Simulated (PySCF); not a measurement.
Screening by computed properties: pick the candidate that meets the target.

All species are isolated and taken at one optimised geometry, non-relativistic unless stated. Electronic properties by PySCF.

Dipoles, sizes and rotational constants follow the conformer. The torsions of the flexible species, by atom-mapped SMILES:
- `[CH2:1]=[C:2]([O:3][CH2:4][CH3:5])[C:6]([NH2:7])=[O:8]`: C1–C2–O3–C4 0°, C2–O3–C4–C5 180°, C1–C2–C6–N7 180°, H–N7–C6–C2 0°, H–N7–C6–C2 180°
- `[CH2:1]=[CH:2][CH:3]1[CH2:4][CH2:5]1`: C1–C2–C3–C4 -145°
- `[CH3:1][O:2][CH2:3]/[CH:4]=[N:5]\[C:6]([CH3:7])=[O:8]`: C1–O2–C3–C4 -90°, O2–C3–C4–N5 -4°, C4–N5–C6–C7 -95°
- `[CH3:1][CH2:2][N:3]([CH3:4])[C:5](=[O:6])[CH:7]=[O:8]`: C1–C2–N3–C4 -86°, C2–N3–C5–O6 -178°, N3–C5–C7–O8 -26°

The conformers of `NC(=O)[C@@H]1CCOC1` aren't listed.

Task: Wanted: lowest triplet excitation (Tamm–Dancoff) above 5 eV (TDA B3LYP/def2-SVPD) and HOMO energy below -7.4 eV (B3LYP/def2-SVPD), at GFN2-xTB geometries. Which candidate meets both?
A. `C(OC)/C=N\C(C)=O`
B. `C=C(OCC)C(N)=O`
C. `C=CC1CC1`
D. `C#CC(C)C`
E. `O=C(N)[C@@H]1CCOC1`

Result: D. Computed values:
| species | lowest triplet excitation (Tamm–Dancoff) | HOMO energy |
| --- | --- | --- |
| C=C(OCC)C(N)=O | 3.70 eV | -6.86 eV |
| C(OC)/C=N\C(C)=O | 4.16 eV | -6.99 eV |
| C=CC1CC1 | 4.36 eV | -6.71 eV |
| O=C(N)[C@@H]1CCOC1 | 5.24 eV | -7.26 eV |
| C#CC(C)C | 5.56 eV | -7.48 eV |

Task: Wanted: smallest rotational constant between 1.3 GHz and 2.5 GHz (GFN2-xTB) and lowest singlet excitation above 4.7 eV (TDDFT B3LYP/def2-SVPD), at GFN2-xTB geometries. Which candidate meets both?
A. `CC#CCC`
B. `COC/C=N\C(C)=O`
C. `C=CC1CC1`
D. `CCN(C)C(=O)C=O`
E. `C(=O)(N)C(OCC)=C`

Result: A. Computed values:
```csv
species,smallest rotational constant,lowest singlet excitation
C(=O)(N)C(OCC)=C,0.963 GHz,4.79 eV
CCN(C)C(=O)C=O,1.238 GHz,3.27 eV
COC/C=N\C(C)=O,1.435 GHz,4.60 eV
CC#CCC,1.998 GHz,6.35 eV
C=CC1CC1,2.975 GHz,6.63 eV
```

Run times: 7 timed runs behind this (TDDFT B3LYP/def2-SVPD; inputs of 13 to 17 atoms) took 16 to 65 s of wall time each (median 49 s), on one thread of Arm Neoverse V1 or Arm Neoverse V2 (where recorded). Some hosts were shared, so the times are rough.
